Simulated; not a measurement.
Input (B2GP-PLYP/def2-TZVPD):

Input:
```yaml
crystal:
  periodic: [false, false, false]
  atoms:
    - {symbol: La, position_ang: [0.23714265, 0.15670116, 0.03991453]}
    - {symbol: F, position_ang: [-1.29457714, 0.64011785, -1.35774548]}
    - {symbol: F, position_ang: [-0.20732629, -1.63255851, 1.10495345]}
basis:
  gaussian:
    orbitals: def2-TZVPD
hamiltonian:
  xc: {name: B2GP-PLYP}
magnetization: {spin_polarized: true, initial_magnetization: 1}
correlation: {electrons: outside_noble_gas}
```

End of the output:

```
integrals: 0.10 GiB planned
878 factors; integrals over basis functions are off by at most 5.4e-4 eV
mean field: 0.57 GiB planned
mean field evaluation 1: about -6278.6892 eV, gradient 4.1e1 eV
mean field evaluation 2: about -6278.7259 eV, gradient 4.0e1 eV
mean field evaluation 4: about -6284.4737 eV, gradient 1.5e0 eV
mean field evaluation 8: about -6284.5490 eV, gradient 1.2e-1 eV
mean field evaluation 16: about -6284.5503 eV, gradient 1.0e-2 eV
mean field evaluation 32: about -6284.1525 eV, gradient 2.9e0 eV
mean field -6284.55028775 eV, -230.9529632537 hartree, gradient 8.7e-6 eV, S^2 0.750688; 6 other end points of the search recorded, 0 dependent functions left out
6 core orbitals not correlated, not the lowest: weight in the atoms' cores, before any rotation towards them, 0.862 or more for the frozen orbitals, at most 0.111 for the correlated occupied ones
reference -6284.55040245 eV, -230.9529674687 hartree; 9, 8 occupied and 108, 109 virtual orbitals, 878 factors
second order -17.67567913 eV of doubles, -0.00000000 eV of singles
Total energy: -6290.91364694 eV, -231.1868123905 hartree
```

The spin state was set by rule; other spins were not relaxed.
